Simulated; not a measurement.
Program: an electronic-structure code.

input.yaml

```yaml
crystal:
  periodic: [false, false, false]
  atoms:
    - { symbol: B, position_ang: [-1.163552, 0.602796, -0.531886] }
    - { symbol: C, position_ang: [-0.327659, -0.655981, -0.102092] }
    - { symbol: C, position_ang: [0.771398, -0.05339, 0.760358] }
    - { symbol: "N", position_ang: [1.976134, 0.213867, 0.421883] }
    - { symbol: H, position_ang: [-1.15887, 1.006446, -1.679705] }
    - { symbol: H, position_ang: [-1.774004, 1.233788, 0.311843] }
    - { symbol: H, position_ang: [0.104458, -1.23011, -0.945094] }
    - { symbol: H, position_ang: [-0.945378, -1.322605, 0.539096] }
    - { symbol: H, position_ang: [0.461682, 0.22003, 1.793611] }
    - { symbol: H, position_ang: [2.13869, -0.066042, -0.565013] }
basis:
  gaussian: { orbitals: def2-SVP }
hamiltonian:
  xc: pbe
  dispersion: d4
neb:
  order_check: false
  images: 6
  f_tol: 0.05
  max_iterations: 8
  initial_path: idpp
  climbing: false
  final_atoms:
    - { symbol: B, position_ang: [-1.07058986, 0.58354992, -0.52393948] }
    - { symbol: C, position_ang: [-0.51095649, -0.8213822, -0.083047] }
    - { symbol: C, position_ang: [0.72090233, -0.18150257, 0.50636537] }
    - { symbol: "N", position_ang: [1.68944052, 0.21058722, -0.24738254] }
    - { symbol: H, position_ang: [-0.99687603, 0.94316132, -1.68071135] }
    - { symbol: H, position_ang: [-1.49690977, 1.35600038, 0.31569831] }
    - { symbol: H, position_ang: [-0.2565956, -1.49254734, -0.92272114] }
    - { symbol: H, position_ang: [-1.09482149, -1.33213157, 0.7054354] }
    - { symbol: H, position_ang: [0.68347075, 0.00898601, 1.60665605] }
    - { symbol: H, position_ang: [2.41583463, 0.67407785, 0.32664738] }
  optimiser: quickmin
```

Run as:

```bash
$ dft run input.yaml --threads 1 --pin off --max-ram 2048MiB --backend cpu --events-out ev --progress --plain --runs-dir out
```

Problem. What does the program answer?

Solution. The input was rejected before any iteration.

```
Error: YAML parse error: error: line 37 column 14: unknown variant `quickmin`, expected one of quadratic_models, fire, lbfgs
  --> <input>:37:14
   |
35 |     - { symbol: H, position_ang: [0.68347075, 0.00898601, 1.60665605] }
36 |     - { symbol: H, position_ang: [2.41583463, 0.67407785, 0.32664738] }
37 |   optimiser: quickmin
   |              ^ unknown variant `quickmin`, expected one of quadratic_models, fire, lbfgs
```

Time and hardware: the PBE-D4/def2-SVP path search behind this (10 atoms in its input) lasted 0.02 s of wall time on one thread of Intel Xeon 6975P-C (Granite Rapids). The host was shared with other jobs. The program was a development build.
